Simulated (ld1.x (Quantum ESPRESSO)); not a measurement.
**PW91 PAW dataset for osmium (Os), scalar-relativistic all-electron reference.**

```
Element                 : osmium (Os)
Generator               : ld1.x (Quantum ESPRESSO) 7.5
Type                    : PAW
Functional              : PW91
Relativity              : scalar-relativistic
Frozen core             : [Xe] 4f14
Valence charge          : 8
Reference configuration : 5d5 6s0 6p0 (charge +3)
Partial waves           : 6s (bound, empty): rcut 1.35, rcutus 1.85 bohr; 6s channel at -0.2 Ry: rcut 1.35, rcutus 1.85 bohr; 6p (bound, empty): rcut 1.85, rcutus 2.40 bohr; 6p channel at 0.2 Ry: rcut 1.85, rcutus 2.40 bohr; 5d (bound): rcut 1.65, rcutus 2.30 bohr; 5d channel at 0.8 Ry: rcut 1.65, rcutus 2.30 bohr
Local potential         : all-electron potential smoothed inside 1.40 bohr (lloc = -1)
Core correction         : Bessel-smoothed model core inside 1.35 bohr
Augmentation charge     : BESSEL, radius 1.45 bohr
```

All-electron outer shells of the reference configuration (PW91, scalar-relativistic, ld1.x):

```json
{"shell": "4f", "level (eV)": "-82.97", "outermost node (bohr)": "–", "outermost maximum (bohr)": "0.40"}
{"shell": "5p", "level (eV)": "-81.37", "outermost node (bohr)": "0.55", "outermost maximum (bohr)": "1.03"}
{"shell": "5d", "level (eV)": "-35.07", "outermost node (bohr)": "0.60", "outermost maximum (bohr)": "1.33"}
{"shell": "6s", "level (eV)": "-30.53", "outermost node (bohr)": "1.19", "outermost maximum (bohr)": "2.21"}
{"shell": "6p", "level (eV)": "-22.20", "outermost node (bohr)": "1.39", "outermost maximum (bohr)": "2.70"}
```

Q: What does a ghost test show?

A: Ghost state, extra bound levels that the all-electron valence spectrum of the same l lacks: p at -80.4 eV (s not tested). A true bound ghost makes a file unfit for plane-wave use.

Q: Is the overlap operator S = 1 + Σ q|β⟩⟨β| positive definite (Bessel basis up to 400 Ry)?

A: No: its lowest eigenvalue is -0.032, in the s channel, so the generalised eigenproblem breaks down once the basis is large enough.

Test run stopped at test 1 of 7 (negative rho).

Its overlap operator is not positive definite in a basis up to 400 Ry (lowest eigenvalue s -0.03), so the file is unfit for use: the generalised eigenproblem breaks down once the basis is large enough, and its test numbers describe a broken file.

Time and hardware: the run behind this took 1.3 s (wall time) on one thread (processor not recorded).
